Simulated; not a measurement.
Nudged elastic band run: ClH$_{3}$OZn

input.yaml

```yaml
crystal:
  periodic: [false, false, false]
  atoms:
    - { symbol: Zn, position_ang: [-0.184434, -0.550185, 0.877821] }
    - { symbol: H, position_ang: [-0.794588, 0.529338, 1.770125] }
    - { symbol: O, position_ang: [0.488413, -1.987265, 0.064411] }
    - { symbol: H, position_ang: [-0.413158, 2.289328, -0.47617] }
    - { symbol: Cl, position_ang: [0.118338, 1.552605, -1.395135] }
    - { symbol: H, position_ang: [0.78553, -1.833821, -0.841153] }
basis:
  gaussian: { orbitals: def2-SVP }
hamiltonian:
  xc: b3lyp
neb:
  order_check: false
  images: 7
  f_tol: 0.05
  max_iterations: 60
  final_atoms:
    - { symbol: Zn, position_ang: [0.30324388, -0.02193237, -0.79870375] }
    - { symbol: H, position_ang: [-0.69530764, 0.6496337, 1.4188635] }
    - { symbol: O, position_ang: [0.24121607, -1.40238347, 0.32495254] }
    - { symbol: H, position_ang: [-0.77959037, 1.35972251, 1.15249662] }
    - { symbol: Cl, position_ang: [0.34905111, 1.65613833, -2.08552139] }
    - { symbol: H, position_ang: [0.58148795, -2.24117869, -0.01218853] }
  initial_path:
    images:
      - { positions_ang: [[-0.184434, -0.550185, 0.877821], [-0.794588, 0.529338, 1.770125], [0.488413, -1.987265, 0.064411], [-0.413158, 2.289328, -0.47617], [0.118338, 1.552605, -1.395135], [0.78553, -1.833821, -0.841153]] }
      - { positions_ang: [[-0.19680048, -0.51254918, 0.6266335], [-0.75220029, 0.67072744, 1.62052212], [0.55543155, -1.94068642, 0.09207569], [-0.4260851, 2.14787435, -0.2475187], [0.06179709, 1.65237065, -1.36364582], [0.75795823, -2.01773683, -0.72816779]] }
      - { positions_ang: [[-0.20916696, -0.47491337, 0.375446], [-0.70981259, 0.81211689, 1.47091923], [0.62245011, -1.89410785, 0.11974039], [-0.43901219, 2.00642069, -0.0188674], [0.00525617, 1.75213629, -1.33215663], [0.73038646, -2.20165266, -0.61518259]] }
      - { positions_ang: [[-0.22153345, -0.43727755, 0.1242585], [-0.66742488, 0.95350633, 1.32131635], [0.68946866, -1.84752927, 0.14740508], [-0.45193929, 1.86496704, 0.20978389], [-0.05128474, 1.85190194, -1.30066745], [0.70281469, -2.38556849, -0.50219738]] }
      - { positions_ang: [[-0.23389993, -0.39964173, -0.126929], [-0.62503717, 1.09489577, 1.17171346], [0.75648721, -1.80095069, 0.17506978], [-0.46486638, 1.72351339, 0.43843519], [-0.10782565, 1.95166759, -1.26917826], [0.67524292, -2.56948432, -0.38921217]] }
      - { positions_ang: [[-0.09961398, -0.30521439, -0.29487269], [-0.64260479, 0.98358025, 1.23350097], [0.62766943, -1.70130889, 0.21254047], [-0.54354738, 1.63256567, 0.61695055], [0.00639354, 1.87778527, -1.47326404], [0.65180418, -2.48740791, -0.29495626]] }
      - { positions_ang: [[0.03467198, -0.21078705, -0.46281637], [-0.66017241, 0.87226474, 1.29528848], [0.49885164, -1.60166708, 0.25001116], [-0.62222837, 1.54161795, 0.79546591], [0.12061273, 1.80390296, -1.67734982], [0.62836543, -2.40533151, -0.20070035]] }
      - { positions_ang: [[0.16895793, -0.11635971, -0.63076006], [-0.67774002, 0.76094922, 1.35707599], [0.37003386, -1.50202528, 0.28748185], [-0.70090937, 1.45067023, 0.97398126], [0.23483192, 1.73002064, -1.88143561], [0.60492669, -2.3232551, -0.10644444]] }
      - { positions_ang: [[0.30324388, -0.02193237, -0.79870375], [-0.69530764, 0.6496337, 1.4188635], [0.24121607, -1.40238347, 0.32495254], [-0.77959037, 1.35972251, 1.15249662], [0.34905111, 1.65613833, -2.08552139], [0.58148795, -2.24117869, -0.01218853]] }
```

Command:

```bash
$ dft run input.yaml --threads 2 --pin off --max-ram 3072MiB --backend cpu --events-out ev --progress --plain --runs-dir out
```

Output, in part (warnings, iteration lines, the closing report on the highest movable image, with atoms numbered from 0):

```
NEB end point (image 0): max|allowed force component| = 3.461e-3 eV/Å (the criterion of neb.relax_end_points is 1.000e-2)
NEB end point (image 8): max|allowed force component| = 2.224e-2 eV/Å (the criterion of neb.relax_end_points is 1.000e-2)
NEB iter   1: max|band force component| = 1.342e1 eV/Å  barrier→ = 1.7375 eV  barrier← = 2.6691 eV  Δτ_max = 0.2000 Å  (238 SCF iters)
NEB iter   2: max|band force component| = 2.475e0 eV/Å  barrier→ = 0.5728 eV  barrier← = 1.5043 eV  Δτ_max = 0.2000 Å  (236 SCF iters)
NEB iter   3: max|band force component| = 8.245e-1 eV/Å  barrier→ = 0.4232 eV  barrier← = 1.3547 eV  Δτ_max = 0.1898 Å  (205 SCF iters)
NEB iter   4: max|band force component| = 7.626e-1 eV/Å  barrier→ = 0.4016 eV  barrier← = 1.3332 eV  Δτ_max = 0.1049 Å  (220 SCF iters)
NEB iter   5: max|band force component| = 8.684e-1 eV/Å  barrier→ = 0.3877 eV  barrier← = 1.3193 eV  Δτ_max = 0.0508 Å  (212 SCF iters)
NEB iter   6: max|band force component| = 5.038e-1 eV/Å  barrier→ = 0.3951 eV  barrier← = 1.3267 eV  CI = image 3  Δτ_max = 0.1017 Å  (210 SCF iters)
NEB iter   7: max|band force component| = 4.402e-1 eV/Å  barrier→ = 0.4883 eV  barrier← = 1.4198 eV  CI = image 3  Δτ_max = 0.0734 Å  (207 SCF iters)
NEB iter   8: max|band force component| = 2.789e-1 eV/Å  barrier→ = 0.4876 eV  barrier← = 1.4192 eV  CI = image 3  Δτ_max = 0.0414 Å  (207 SCF iters)
NEB iter   9: max|band force component| = 9.339e-2 eV/Å  barrier→ = 0.4878 eV  barrier← = 1.4194 eV  CI = image 3  Δτ_max = 0.0487 Å  (202 SCF iters)
NEB iter  10: max|band force component| = 4.021e-1 eV/Å  barrier→ = 0.4864 eV  barrier← = 1.4179 eV  CI = image 3  Δτ_max = 0.0246 Å  (178 SCF iters)
NEB iter  11: max|band force component| = 1.422e-1 eV/Å  barrier→ = 0.4851 eV  barrier← = 1.4167 eV  CI = image 3  Δτ_max = 0.0356 Å  (187 SCF iters)
NEB iter  12: max|band force component| = 9.411e-2 eV/Å  barrier→ = 0.4848 eV  barrier← = 1.4164 eV  CI = image 3  Δτ_max = 0.0147 Å  (185 SCF iters)
NEB iter  13: max|band force component| = 6.273e-2 eV/Å  barrier→ = 0.4848 eV  barrier← = 1.4164 eV  CI = image 3  Δτ_max = 0.0494 Å  (163 SCF iters)
NEB iter  14: max|band force component| = 1.962e-1 eV/Å  barrier→ = 0.4848 eV  barrier← = 1.4163 eV  CI = image 3  Δτ_max = 0.0245 Å  (163 SCF iters)
NEB iter  15: max|band force component| = 3.507e-2 eV/Å  barrier→ = 0.4848 eV  barrier← = 1.4163 eV  CI = image 3  Δτ_max = 0.0000 Å  (350 SCF iters)
Total energy: -63027.17154658 eV, -2316.2058329855 hartree
Atom 0 at    -0.044591    -0.228299     0.329913 Å, force    -0.000791    -0.000267     0.000037 eV/Å
Atom 1 at    -0.665754     1.071882     1.189013 Å, force     0.000319     0.000084     0.000162 eV/Å
Atom 2 at     0.450185    -1.938619     0.201598 Å, force     0.000634    -0.000262    -0.001567 eV/Å
Atom 3 at    -0.486919     1.559364     0.227731 Å, force     0.000076     0.000047    -0.000020 eV/Å
Atom 4 at    -0.040866     1.687943    -1.269169 Å, force     0.000017     0.000162    -0.000146 eV/Å
Atom 5 at     0.788045    -2.152271    -0.679187 Å, force    -0.000255     0.000236     0.001535 eV/Å
Dipole moment:    -0.042155     0.072847     0.070875 e Å
```

The run converged. A vibrational analysis at the climbing image gives one clearly imaginary mode, 912i cm⁻¹: a first-order saddle point. The orbitals stay closed-shell, which can raise the energy where a bond breaks towards radicals; this wasn't checked here.

Final band (atoms are numbered from 1 in the order of the input):

| image | path coordinate (Å) | energy (eV) | Zn1–H2 (Å) | H4–Cl5 (Å) | Zn1–Cl5 (Å) |
| --- | --- | --- | --- | --- | --- |
| 0 | 0.00 | 0.00 | 1.53 | 1.29 | 3.11 |
| 1 | 0.54 | 0.02 | 1.53 | 1.30 | 3.12 |
| 2 | 1.07 | 0.12 | 1.55 | 1.32 | 2.90 |
| 3 | 1.61 | 0.48 | 1.68 | 1.57 | 2.50 |
| 4 | 2.10 | -0.12 | 1.94 | 2.00 | 2.26 |
| 5 | 2.58 | -0.67 | 2.30 | 2.38 | 2.15 |
| 6 | 3.06 | -0.88 | 2.66 | 2.73 | 2.12 |
| 7 | 3.55 | -0.92 | 2.66 | 3.08 | 2.12 |
| 8 | 4.03 | -0.93 | 2.52 | 3.44 | 2.12 |

Time of the run: 61 s on 2 threads of AMD EPYC 9R45 96-Core Processor (Zen 5) (shared host), peak memory 0.18 GiB.
